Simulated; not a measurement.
The numbers below are computed, except where a source is named.
Rn II, configuration [Hg] 6p5. Level of theory: scalar-relativistic Kohn-Sham, SCAN, spin-polarised, spherical densities, finite nucleus; open shells are filled with parallel spins first (spin-orbit coupling, left out, can overturn this in heavy ions); meta-GGA in the generalised Kohn-Sham scheme; Fermi nuclear charge, rms radius 5.6915 fm (a radial shooting solver on a logarithmic mesh with Libxc functionals).

Normalised radial functions P(r) = r R(r), r in bohr:

```
   r/bohr * 5d up, o 6s down (the largest magnitude, 1.05, reaches the edge; | marks zero, & curves that meet)
 0.002631                             * o
 0.003565                             * o
 0.004793                             *  o
 0.006496                             *  o
 0.008734                             * o
  0.01184                             * o
  0.01591                             o*
  0.02157                            o|*
  0.02923                          o  | *
   0.0393                         o   |   *
  0.05326                          o  |      *
  0.07161                             o        *
  0.09705                             |   o     *
   0.1315                             |    o *
   0.1768                            *o
   0.2397                  *   o      |
   0.3222              *       o      |
   0.4367                        *    |  o
   0.5918                             |           o*
   0.7957                             |     o                    *
    1.078                   o         |                          *
     1.45       o                     |                 *
    1.965         o                   |       *
    2.642                 o           |  *
     3.58                         o   *
    4.852                            o*
    6.524                             &
```

5d up: eigenvalue -56.563 eV, 2 radial nodes at r = 0.171, 0.480 bohr, <r> = 1.08 bohr, 90 % of the charge inside 1.59 bohr. 6s down: eigenvalue -30.833 eV, 5 radial nodes at r = 0.0173, 0.0702, 0.180, 0.402, 0.906 bohr, <r> = 1.85 bohr, 90 % of the charge inside 2.66 bohr.

Cost: the calculation behind this took 0.39 s (wall time) on one thread (processor not recorded).
